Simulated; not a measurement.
`[SiH3][O][GaH2]` + dimethylamine → `C[N](C)[GaH2]` + silanol at 700 K and 1 bar (ligand exchange at a Ga–O bond).

Calculated with an electronic-structure code (gas phase, PBE0-D4/def2-TZVP geometries, no zero-point term in ΔE). CCSD(T)/CBS is the MP2 limit (def2-TZVPP, def2-QZVPP) plus CCSD(T) − MP2 in def2-TZVPP, frozen cores. For Ga outer-core shells are correlated without core-valence functions, which leaves a few kJ/mol of doubt a bond. Scalar relativity is left out up to krypton.

```json
{"species": "`[SiH3][O][GaH2]`", "CCSD(T)/CBS energy (Eh)": "-2291.24790", "H − E (kJ/mol)": "176.8", "S (J/(mol·K))": "427.2"}
{"species": "`CNC`", "CCSD(T)/CBS energy (Eh)": "-135.00321", "H − E (kJ/mol)": "296.9", "S (J/(mol·K))": "352.4"}
{"species": "`C[N](C)[GaH2]`", "CCSD(T)/CBS energy (Eh)": "-2059.55128", "H − E (kJ/mol)": "327.7", "S (J/(mol·K))": "440.6"}
{"species": "`O[SiH3]`", "CCSD(T)/CBS energy (Eh)": "-366.69042", "H − E (kJ/mol)": "144.6", "S (J/(mol·K))": "321.6"}
```

H − E and S are ideal-gas, rigid-rotor, harmonic terms from PBE0-D4/def2-TZVP. 1 Eh = 2625.50 kJ/mol, R = 8.31446 J/(mol·K).

Q: By hand: ΔE, ΔH, ΔS and ΔG.

A: ΔE = (-2059.55128) + (-366.69042) − (-2291.24790) − (-135.00321) = 0.00941 Eh = 24.7 kJ/mol. Δ(H − E) = 327.7 + 144.6 − 176.8 − 296.9 = -1.4, so ΔH = 23.3 kJ/mol. ΔS = 440.6 + 321.6 − 427.2 − 352.4 = -17.4 J/(mol·K). ΔG = 23.3 − 700 × (-17.4)/1000 = 35.5 kJ/mol.

Q: By hand: the equilibrium constant, and the temperature at which ΔG would vanish if ΔH and ΔS stayed fixed.

A: log₁₀ K = −ΔG/(RT ln 10) = -2.6. ΔH and −TΔS have one sign here, so there is no such temperature.

TΔS isn't small against ΔH here. A doubt of 5 kJ/mol in ΔE shifts log₁₀ K by 0.4 here. These are equilibria of isolated gas molecules and say nothing of rates. Largest T1 diagnostic: 0.015 (customary marks: 0.02 for closed shells, 0.045 for open ones).

Wall-clock times of runs on species here (6 to 12 atoms): PBE0-D4/def2-TZVPP single point (4 runs), 1 to 3.2 s each; MP2/def2-QZVPP single point (3 runs), 4.3 to 12 s each; PBE0-D4/def2-TZVP relaxation (4 runs), 6 to 43 s each; CCSD(T)/def2-TZVPP single point (4 runs), 5.5 s to 3.2 min each; PBE0-D4/def2-TZVP vibrational analysis (4 runs), 22 s to 2.8 min each. They ran on 2 to 4 threads of Arm Neoverse V1 or Arm Neoverse V2 (where recorded). Some hosts were shared, and the program was a development build.
